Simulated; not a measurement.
Consider the formal exchange of groups at a Ta–N bond: `[NH2][Ta](=[S])([Cl])[Cl]` + CH₄ → `[CH3][Ta](=[S])([Cl])[Cl]` + NH₃.

Computed with an electronic-structure code on PBE0-D4/def2-TZVP structures; ΔE is electronic, products minus reactants. CCSD(T)/CBS adds triple-zeta CCSD(T) − MP2 to the extrapolated MP2 energy (def2 sets, frozen cores). This one scheme is used for every species. DFT in def2-TZVPP. Elements past krypton have def2 core potentials. For Ta outer-core shells are correlated without core-valence functions, which leaves a few kJ/mol of doubt a bond. One conformer a species, not always the lowest.

`[NH2][Ta](=[S])([Cl])[Cl]`:

```xyz
7

N     0.221    0.505    1.114
Ta   -0.116   -0.299   -0.622
S     0.806   -2.234   -0.518
Cl   -2.377   -0.477   -0.954
Cl    0.846    0.987   -2.259
H     0.723    0.084    1.881
H    -0.102    1.433    1.357
```

CH₄:

Cartesian coordinates in Å:
```
C 0.000 0.000 0.000
H 0.809 0.409 -0.605
H 0.233 -1.030 0.269
H -0.928 0.025 -0.570
H -0.114 0.595 0.906
```

`[CH3][Ta](=[S])([Cl])[Cl]`:

Z-matrix (Å, degrees):
```
C
Ta 1 2.123
H 1 1.097 2 109.1
H 1 1.094 2 110.8 3 120.1
H 1 1.094 2 110.8 3 -120.1
S 2 2.143 1 103.6 3 -180.0
Cl 2 2.280 1 106.9 3 -62.5
Cl 2 2.281 1 106.9 3 62.6
```

NH₃:

Cartesian coordinates in Å:
```
N -0.244 -0.122 -0.071
H 0.135 -0.511 0.783
H 0.458 -0.242 -0.790
H -0.349 0.874 0.078
```

| level | ΔE (eV) |
| --- | --- |
| B97M-V | 1.25 |
| MP2/def2-TZVPP | 1.23 |

Problem. What does CCSD(T)/CBS give? (An estimate is asked.)

Solution. The calculation gave: +1.20 eV. The listed levels differ from it by 0.05, 0.03 eV.

Largest T1 diagnostic among the species: 0.020.

At CCSD(T), def2-SVP lies +0.16 eV from the extrapolated value and def2-TZVPP +0.01 eV. Leaving LDA and LC-ωPBE aside and taking each functional with its dispersion term where it has one, the values, not all of them listed here, spread over 0.08 eV, from HSE06-D4 to CAM-B3LYP-D4.

CCSD(T)/CBS has its own doubt, a few kJ/mol and more with outer-core shells, so smaller differences from it don't rank the levels.

Wall times of runs on species here (4 to 8 atoms): LC-wPBE/def2-TZVPP single point, 0.75 s on 2 threads; CAM-B3LYP-D4/def2-TZVPP single point (4 runs), 0.35 to 6.5 s each on 2 to 4 threads; CCSD(T)/def2-SVP single point (4 runs), 0.2 to 11 s each on 2 to 4 threads; B97M-V/def2-TZVPP single point (4 runs), 1 to 16 s each on 2 to 4 threads; PBE0-D4/def2-TZVP relaxation (4 runs), 0.85 to 30 s each on 2 to 4 threads; PBE0-D4/def2-TZVP vibrational analysis (4 runs), 1.7 s to 2.9 min each on 2 to 4 threads. They ran on AMD EPYC 7R13 or Arm Neoverse V1 (where recorded). Some hosts were shared, so the times are rough. The program was a development build.
